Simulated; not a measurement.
Reactions of `[SiH3][SiH2][S][GeH3]`.

Isolated molecules relaxed with PBE0-D4/def2-TZVP; ΔE leaves out vibrations. CCSD(T)/CBS adds triple-zeta CCSD(T) − MP2 to the extrapolated MP2 energy (def2 sets, frozen cores). This one scheme is used for every species. DFT in def2-TZVPP. B3LYP here is the variant with VWN-RPA as its local correlation; programs differ in this. def2 core potentials past Kr. For As, Br, Ge, Se, Te outer-core shells are correlated without core-valence functions, which leaves a few kJ/mol of doubt a bond. Scalar relativity is left out up to krypton. Each species was taken in one conformer, which may not be the lowest.

```
                                                                               reaction  CCSD(T)/CBS(def2) (kcal/mol)
               `[SiH3][SiH2][S][GeH3]` + `CC[TeH]` → `CC[Te][SiH3]` + `[SiH3][S][GeH3]`                         -13.8
                    `[SiH3][SiH2][S][GeH3]` + H₂Te → `[SiH3][SiH2][TeH]` + `[SH][GeH3]`                             ?
                           `[SiH3][SiH2][S][GeH3]` + CH₃OH → `CO[SiH2][S][GeH3]` + SiH₄                         -23.2
                                 `[SiH3][SiH2][S][GeH3]` → `[SiH3][S][GeH3]` + `[SiH2]`                          57.1
`[SiH3][SiH2][S][GeH3]` + `O[Si](F)(Cl)Cl` → `F[Si](Cl)(Cl)[O][GeH3]` + `[SiH3][SiH2]S`                           1.8
                  `[SiH3][SiH2][S][GeH3]` + arsine → `[SiH3][AsH2]` + `[SiH3][S][GeH3]`                          -6.5
     `[SiH3][SiH2][S][GeH3]` + `BN[SiH2]Cl` → `BN([SiH2][SiH3])[SiH2]Cl` + `[SH][GeH3]`                             ?
                        `[SiH3][SiH2][S][GeH3]` + HBr → `[SiH3][SiH2]Br` + `[SH][GeH3]`                          -6.6
           `[SiH3][SiH2][S][GeH3]` + `[OH][GeH3]` → `[GeH3][O][GeH3]` + `[SiH3][SiH2]S`                           5.2
       `[SiH3][SiH2][S][GeH3]` + `[GeH3][SeH]` → `[SiH3][Se][GeH3]` + `[SiH3][S][GeH3]`                             ?
```

(1) Fill in the missing values. (An estimate is asked.)

Largest T1 diagnostic: 0.014, for `[SiH2]`.

Answers

(1) The calculation gave: `[SiH3][SiH2][S][GeH3]` + H₂Te → `[SiH3][SiH2][TeH]` + `[SH][GeH3]`: -0.2 kcal/mol; `[SiH3][SiH2][S][GeH3]` + `BN[SiH2]Cl` → `BN([SiH2][SiH3])[SiH2]Cl` + `[SH][GeH3]`: +6.2 kcal/mol; `[SiH3][SiH2][S][GeH3]` + `[GeH3][SeH]` → `[SiH3][Se][GeH3]` + `[SiH3][S][GeH3]`: -15.6 kcal/mol.

Wall-clock times of runs on species here (2 to 15 atoms): PBE0-D4/def2-TZVPP single point (24 runs), 0.25 to 6.5 s each on 2 to 4 threads, plus one NVIDIA H100 GPU for 3 of the runs; PBE0-D4/def2-TZVP relaxation (24 runs), 1.3 s to 4 min each on 2 to 4 threads, plus one NVIDIA H100 GPU for 3 of the runs; CCSD(T)/def2-TZVPP single point (24 runs), 0.35 s to 7.5 min each on 2 to 4 threads, plus one NVIDIA H100 GPU for 3 of the runs; PBE0-D4/def2-TZVP vibrational analysis (21 runs), 0.9 s to 5.2 min each on 2 to 4 threads, plus one NVIDIA H100 GPU for one of the runs. They ran on various AMD EPYC, Arm Neoverse and Intel Xeon processors (where recorded). Some hosts and some GPUs were shared, and the program was a development build.
